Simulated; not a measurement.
The actinium ion Ac39+, configuration [Kr] 4d10 4f4.

All-electron calculation, non-relativistic Kohn-Sham, LB94 model potential, spin-polarised, spherical densities, point nucleus; open shells are filled with parallel spins first (spin-orbit coupling, left out, can overturn this in heavy ions); relativity is left out, which matters for an element this heavy. Program: a radial shooting solver on a logarithmic mesh with Libxc functionals.

Energy parts (hartree):
kinetic: 22870.4828
electron-nucleus: -51272.3511
Hartree: 5900.3337
(The LB94 potential has no energy functional, so no total or exchange-correlation energy is given.)

Orbitals (lengths in bohr, moments of r in powers of bohr; r(max) is where P^2 peaks):
| orbital | occ. | eigenvalue (hartree) | r(max) | <r^4> |
|---|---|---|---|---|
| 1s down | 1 | -3510.827 | 0.01128 | 3.734e-07 |
| 1s up | 1 | -3510.826 | 0.01128 | 3.734e-07 |
| 2s down | 1 | -652.2681 | 0.06107 | 0.00005872 |
| 2s up | 1 | -652.2564 | 0.06107 | 0.00005872 |
| 2p down | 3 | -632.4714 | 0.04727 | 0.00003643 |
| 2p up | 3 | -632.4631 | 0.04727 | 0.00003643 |
| 3s up | 1 | -204.6591 | 0.1650 | 0.001848 |
| 3s down | 1 | -204.5899 | 0.1650 | 0.001841 |
| 3p up | 3 | -195.1126 | 0.1547 | 0.001604 |
| 3p down | 3 | -195.0588 | 0.1547 | 0.001598 |
| 3d up | 5 | -177.2710 | 0.1207 | 0.001027 |
| 3d down | 5 | -177.2498 | 0.1207 | 0.001023 |
| 4s up | 1 | -87.20342 | 0.3512 | 0.02971 |
| 4s down | 1 | -86.92356 | 0.3514 | 0.02985 |
| 4p up | 3 | -82.82653 | 0.3467 | 0.02963 |
| 4p down | 3 | -82.54321 | 0.3469 | 0.02979 |
| 4d up | 5 | -74.81881 | 0.3310 | 0.02826 |
| 4d down | 5 | -74.52837 | 0.3312 | 0.02844 |
| 4f up | 4 | -64.38451 | 0.2718 | 0.02204 |
| 4f down | 0 | -64.10886 | 0.2712 | 0.02216 |

The highest occupied level is 4f up at -1752.0 eV. The spin density at the nucleus is -0.609 e/bohr^3 (1s 0.028, 2s 0.578, 3s -9.876, 4s 8.661). For comparison, the ionisation energy in NIST's Atomic Spectra Database is 1750 eV (theoretical). In exact Kohn-Sham theory the highest level is minus the ionisation energy, but local and semilocal functionals leave it too shallow, through self-interaction and a potential that decays too fast; potentials with the right tail come closer. Spin moment in Bohr magnetons: 4. Summed over all electrons, <r^2> = 3.568 bohr^2, which gives a Langevin (diamagnetic) susceptibility term of -2.83 x 10^-6 cm^3/mol. The density falls to 0.001 e/bohr^3 at r = 1.01 bohr.

Run time: the calculation behind this took 0.16 s (wall time) on one thread (processor not recorded).
